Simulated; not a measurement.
Polarisabilities and homonuclear dispersion coefficients (atomic units). Method: scalar-relativistic Kohn-Sham, LB94 model potential, spin-polarised, spherical densities, finite nucleus; Fermi nuclear charge, rms radius of each element as measured or else 0.836 A^(1/3) + 0.57 fm; computed with a radial shooting solver on a logarithmic mesh with Libxc functionals. Response by self-consistent Sternheimer equations with the Hartree and adiabatic LDA kernel, the relativistic mass of each level held fixed and spin-orbit coupling left out. "Uncoupled" leaves out the induced potential. Quadrupole and octupole values are given only where no p, d or f shell is open.

\begin{tabular}{lrrrrrrrr}
species & configuration & alpha1 (bohr^3) & alpha1, uncoupled & alpha2 (bohr^5) & alpha3 (bohr^7) & C6 & C8 & recommended alpha1 \\ \hline
Be & [He] 2s2 & 42.85 & 81.52 & 342.3 & 5033 & 250.1 & 12410 & 37.74 +/- 0.03 \\
B+ & [He] 2s2 & 10.92 & 21.28 & 29.56 & 178.0 & 28.81 & 539.3 & - \\
C2+ & [He] 2s2 & 4.347 & 8.510 & 5.477 & 18.02 & 6.483 & 61.15 & - \\
N3+ & [He] 2s2 & 2.160 & 4.227 & 1.496 & 3.108 & 2.057 & 11.35 & - \\
O4+ & [He] 2s2 & 1.227 & 2.397 & 0.5191 & 0.7426 & 0.8069 & 2.857 & - \\
F5+ & [He] 2s2 & 0.7628 & 1.486 & 0.2118 & 0.2215 & 0.3660 & 0.8863 & - \\
Ne6+ & [He] 2s2 & 0.5058 & 0.9824 & 0.09733 & 0.07764 & 0.1845 & 0.3202 & - \\
Mg8+ & [He] 2s2 & 0.2547 & 0.4912 & 0.02642 & 0.01342 & 0.05866 & 0.05790 & - \\
\end{tabular}

Recommended values: Schwerdtfeger and Nagle, table of static dipole polarisabilities (2023 update), measured or computed.

Run times: 8 timed runs behind this took 0.14 to 2.9 s of wall time each (median 0.15 s), on one thread (processor not recorded).
